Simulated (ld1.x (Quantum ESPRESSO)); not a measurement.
Building the ultrasoft potential for oxygen (LDA (PZ), non-relativistic).

The input file (ld1.x (Quantum ESPRESSO) 7.5):

```
&input
   title='O', zed=8., rel=0, dft='PZ', iswitch=3,
   config='[He] 2s2 2p4',
   nld=2, rlderiv=2.50, eminld=-4.0, emaxld=5.0, deld=0.02
 /
 &inputp
   pseudotype=3, tm=.true., lloc=-1, rcloc=0.85,
   nlcc=.false.,
   which_augfun='PSQ', rmatch_augfun_nc=.true.,
   file_pseudopw='O.UPF', file_wfcaegen='ae.wfc', file_wfcncgen='nc.wfc', file_beta='beta', file_chi='chi', file_wfcusgen='us.wfc'
 /
4
2S  1  0   2.00   0.00  0.75  0.90  0.0
2S  1  0   0.00   0.55  0.75  0.90  0.0
2P  2  1   4.00   0.00  2.00  2.30  0.0
2P  2  1   0.00   2.20  2.00  2.30  0.0
 &test
   configts(1)='2s2 2p4'
 /
```

Command:

```bash
ld1.x < O.in > O.out
```

The program printed (shortened: banner, matrices, multipoles, cross overlaps and the repeated all-electron block are left out):

```
Program LD1 v.7.5
     --------------------------- All-electron run ----------------------------

     O

     atomic number is  8.00
     dft =PZ   lsd =0 sic =0 latt =0  beta=0.20 tr2=1.0E-14
     Exchange-correlation= PZ
                           (   1   1   0   0   0   0   0)
     mesh =1095 r(mesh) =  99.04343 a.u. xmin = -7.00 dx = 0.01250
     1 Ry =  13.60569312 eV

     n l     nl                  e(Ry)          e(Ha)          e(eV)
     1 0     1S 1( 2.00)       -37.5178       -18.7589      -510.4557
     2 0     2S 1( 2.00)        -1.7424        -0.8712       -23.7067
     2 1     2P 1( 4.00)        -0.6766        -0.3383        -9.2055

     final scf error:  1.4E-15 reached in  28 iterations

     Etot =    -148.938663 Ry,     -74.469332 Ha,   -2026.413745 eV

     Ekin =     148.225414 Ry,      74.112707 Ha,    2016.709496 eV
     Encl =    -354.286406 Ry,    -177.143203 Ha,   -4820.312121 eV
     Eh   =      72.650174 Ry,      36.325087 Ha,     988.455970 eV
     Exc  =     -15.527845 Ry,      -7.763922 Ha,    -211.267089 eV

     normalization and overlap integrals

     s(1S/1S) =  1.000000  <r> =   0.2009  <r2> =    0.0545  r(max) =   0.1298
     s(2S/2S) =  1.000000  <r> =   1.1486  <r2> =    1.6080  r(max) =   0.8786
     s(2P/2P) =  1.000000  <r> =   1.2645  <r2> =    2.1314  r(max) =   0.8151

     ------------------------ End of All-electron run ------------------------

     --------------------- Generating US pseudopotential ---------------------

      Generating local potential from pseudized AE potential:
      Matching radius rcloc =   0.8500

      Local pseudo, rcloc= 0.857 Estimated cut-off energy=    32.97 Ry
      Wfc-us  2S rcutus= 0.901  Estimated cut-off energy=    55.09 Ry
      Wfc-us  2S rcutus= 0.901  Estimated cut-off energy=    59.59 Ry
      Wfc-us  2P rcutus= 2.272  Estimated cut-off energy=    15.81 Ry
      Wfc-us  2P rcutus= 2.272  Estimated cut-off energy=    14.60 Ry

     Q pseudized with Bessel functions
     Expected ecutrho=     316.8268 due to l1=  0   l2=  1

     ------------------- End of pseudopotential generation -------------------

     Computing logarithmic derivative in   2.49510
     Computing logarithmic derivative in   2.49510
     Computing the partial wave expansion
     R is outside the sphere for l=    0 j= 0.00
     R is outside the sphere for l=    0 j= 0.00
     R is outside the sphere for l=    1 j= 0.00
     R is outside the sphere for l=    1 j= 0.00

     ---------------------- Testing the pseudopotential ----------------------

     O

     atomic number is  8.00   valence charge is  6.00
     dft =PZ   lsd =0 sic =0 latt =0  beta=0.20 tr2=1.0E-14
     mesh =1095 r(mesh) =  99.04343 xmin = -7.00 dx = 0.01250

     n l     nl             e AE (Ry)        e PS (Ry)    De AE-PS (Ry)
     1 0     2S   1( 2.00)       -1.74241       -1.74241        0.00000
     2 1     2P   1( 4.00)       -0.67659       -0.67659        0.00000

     eps = 4.9E-16  iter =  1

     Etot =    -148.938663 Ry,     -74.469332 Ha,   -2026.413745 eV
     Etotps =   -31.098428 Ry,     -15.549214 Ha,    -423.115662 eV

     Ekin =       7.449571 Ry,       3.724785 Ha,     101.356572 eV
     Encl =     -72.763425 Ry,     -36.381713 Ha,    -989.996837 eV
     Ehrt =      26.832432 Ry,      13.416216 Ha,     365.073836 eV
     Ecxc =      -6.205587 Ry,      -3.102793 Ha,     -84.431307 eV
     Epseu=      13.588582 Ry,       6.794291 Ha,     184.882074 eV

     ---------------------- End of pseudopotential test ----------------------
```

Generation and configuration tests took about 6.8 s on one core of a shared server CPU.

Transferability test of the new file with ld1.x, input:

```
&input
   title='O', zed=8., rel=0, dft='PZ', iswitch=2,
   config='[He] 2s2 2p4'
 /
 &test
   file_pseudo='O.UPF', nconf=10,
   configts(1)='2s2 2p4',
   configts(2)='2s2 2p3',
   configts(3)='2s2 2p2',
   configts(4)='2s2 2p1',
   configts(5)='2s1 2p5',
   configts(6)='2s0 2p6',
   configts(7)='2s2 2p4.3',
   configts(8)='2s2 2p0',
   configts(9)='2s2 2p4', lsdts(9)=1,
   configts(10)='2s2 2p3', lsdts(10)=1
 /
```

```bash
ld1.x < O.test.in > O.test.out
```

Pseudopotential blocks of its output, shortened (energy terms left out; the distinct warnings before each block abridged to one line each):

```
     ---------------------- Testing the pseudopotential ----------------------

     n l     nl             e AE (Ry)        e PS (Ry)    De AE-PS (Ry)
     1 0     2S   1( 2.00)       -1.74241       -1.74241        0.00000
     2 1     2P   1( 4.00)       -0.67659       -0.67659        0.00000

     eps = 4.9E-16  iter =  1

     Etot =    -148.938663 Ry,     -74.469332 Ha,   -2026.413745 eV
     Etotps =   -31.098428 Ry,     -15.549214 Ha,    -423.115662 eV

     ---------------------- End of pseudopotential test ----------------------

          ---------------------- Testing the pseudopotential ----------------------

     n l     nl             e AE (Ry)        e PS (Ry)    De AE-PS (Ry)
     1 0     2S   1( 2.00)       -2.89182       -2.89506        0.00324
     2 1     2P   1( 3.00)       -1.80766       -1.80163       -0.00603  !

     eps = 7.9E-15  iter = 10

     Etot =    -147.719198 Ry,     -73.859599 Ha,   -2009.822082 eV
     Etotps =   -29.880992 Ry,     -14.940496 Ha,    -406.551609 eV
     dEtot_ae =       1.219465 Ry
     dEtot_ps =       1.217435 Ry,   Delta E=       0.002029 Ry

     ---------------------- End of pseudopotential test ----------------------

          ---------------------- Testing the pseudopotential ----------------------

     n l     nl             e AE (Ry)        e PS (Ry)    De AE-PS (Ry)
     1 0     2S   1( 2.00)       -4.25973       -4.25754       -0.00219
     2 1     2P   1( 2.00)       -3.18653       -3.15277       -0.03376  !

     eps = 2.1E-17  iter =  7

     Etot =    -145.241149 Ry,     -72.620574 Ha,   -1976.106497 eV
     Etotps =   -27.420120 Ry,     -13.710060 Ha,    -373.069744 eV
     dEtot_ae =       3.697515 Ry
     dEtot_ps =       3.678307 Ry,   Delta E=       0.019207 Ry

     ---------------------- End of pseudopotential test ----------------------

          Warning: n=2, l=1 expected 0 nodes, found 1
     ---------------------- Testing the pseudopotential ----------------------

     n l     nl             e AE (Ry)        e PS (Ry)    De AE-PS (Ry)
     1 0     2S   1( 2.00)       -5.80851       -5.77632       -0.03220  !
     2 1     2P   1( 1.00)       -4.78011       -4.67312       -0.10699  !

     eps = 1.4E-18  iter =  7

     Etot =    -141.274634 Ry,     -70.637317 Ha,   -1922.139321 eV
     Etotps =   -23.519087 Ry,     -11.759544 Ha,    -319.993481 eV
     dEtot_ae =       7.664029 Ry
     dEtot_ps =       7.579341 Ry,   Delta E=       0.084688 Ry

     ---------------------- End of pseudopotential test ----------------------

          ---------------------- Testing the pseudopotential ----------------------

     n l     nl             e AE (Ry)        e PS (Ry)    De AE-PS (Ry)
     1 0     2S   1( 1.00)       -1.77584       -1.77846        0.00262
     2 1     2P   1( 5.00)       -0.70567       -0.71015        0.00448

     eps = 7.5E-16  iter =  7

     Etot =    -147.870666 Ry,     -73.935333 Ha,   -2011.882907 eV
     Etotps =   -30.031344 Ry,     -15.015672 Ha,    -408.597244 eV
     dEtot_ae =       1.067997 Ry
     dEtot_ps =       1.067084 Ry,   Delta E=       0.000913 Ry

     ---------------------- End of pseudopotential test ----------------------

          ---------------------- Testing the pseudopotential ----------------------

     n l     nl             e AE (Ry)        e PS (Ry)    De AE-PS (Ry)
     1 0     2S   1( 0.00)       -1.80761       -1.81177        0.00415
     2 1     2P   1( 6.00)       -0.73311       -0.74115        0.00804  !

     eps = 6.6E-15  iter = 10

     Etot =    -146.798328 Ry,     -73.399164 Ha,   -1997.293006 eV
     Etotps =   -28.961868 Ry,     -14.480934 Ha,    -394.046284 eV
     dEtot_ae =       2.140335 Ry
     dEtot_ps =       2.136560 Ry,   Delta E=       0.003775 Ry

     ---------------------- End of pseudopotential test ----------------------

          ---------------------- Testing the pseudopotential ----------------------

     n l     nl             e AE (Ry)        e PS (Ry)    De AE-PS (Ry)
     1 0     2S   1( 2.00)       -1.45079       -1.44980       -0.00098
     2 1     2P   1( 4.30)       -0.39470       -0.39493        0.00024

     eps = 5.4E-15  iter =  9

     Etot =    -149.098599 Ry,     -74.549299 Ha,   -2028.589780 eV
     Etotps =   -31.258401 Ry,     -15.629201 Ha,    -425.292212 eV
     dEtot_ae =      -0.159936 Ry
     dEtot_ps =      -0.159973 Ry,   Delta E=       0.000038 Ry

     ---------------------- End of pseudopotential test ----------------------

          ---------------------- Testing the pseudopotential ----------------------

     n l     nl             e AE (Ry)        e PS (Ry)    De AE-PS (Ry)
     1 0     2S   1( 2.00)       -7.50911       -7.40286       -0.10625  !
     2 1     2P   1( 0.00)       -6.55987       -6.30719       -0.25267  !

     eps = 4.0E-18  iter =  7

     Etot =    -135.618725 Ry,     -67.809363 Ha,   -1845.186757 eV
     Etotps =   -18.035803 Ry,      -9.017901 Ha,    -245.389596 eV
     dEtot_ae =      13.319938 Ry
     dEtot_ps =      13.062625 Ry,   Delta E=       0.257313 Ry

     ---------------------- End of pseudopotential test ----------------------

          ---------------------- Testing the pseudopotential ----------------------

     n l     nl             e AE (Ry)        e PS (Ry)    De AE-PS (Ry)
     1 0     2S   1( 1.00)       -1.82646       -1.83320        0.00674  !
     2 1     2P   1( 3.00)       -0.75788       -0.76175        0.00387
     1 0     2S   2( 1.00)       -1.60904       -1.60020       -0.00884  !
     2 1     2P   2( 1.00)       -0.55023       -0.54529       -0.00495

     eps = 1.6E-16  iter =  9

     Etot =    -149.042243 Ry,     -74.521121 Ha,   -2027.823017 eV
     Etotps =   -31.206208 Ry,     -15.603104 Ha,    -424.582083 eV
     dEtot_ae =      -0.103580 Ry
     dEtot_ps =      -0.107780 Ry,   Delta E=       0.004200 Ry

     ---------------------- End of pseudopotential test ----------------------

          ---------------------- Testing the pseudopotential ----------------------

     n l     nl             e AE (Ry)        e PS (Ry)    De AE-PS (Ry)
     1 0     2S   1( 1.00)       -3.02002       -3.03585        0.01583  !
     2 1     2P   1( 3.00)       -1.93843       -1.93996        0.00154
     1 0     2S   2( 1.00)       -2.62207       -2.60543       -0.01664  !
     2 1     2P   2( 0.00)       -1.53635       -1.51792       -0.01843  !

     eps = 2.9E-16  iter =  9

     Etot =    -148.014056 Ry,     -74.007028 Ha,   -2013.833819 eV
     Etotps =   -30.187921 Ry,     -15.093961 Ha,    -410.727589 eV
     dEtot_ae =       0.924608 Ry
     dEtot_ps =       0.910507 Ry,   Delta E=       0.014101 Ry

     ---------------------- End of pseudopotential test ----------------------
```
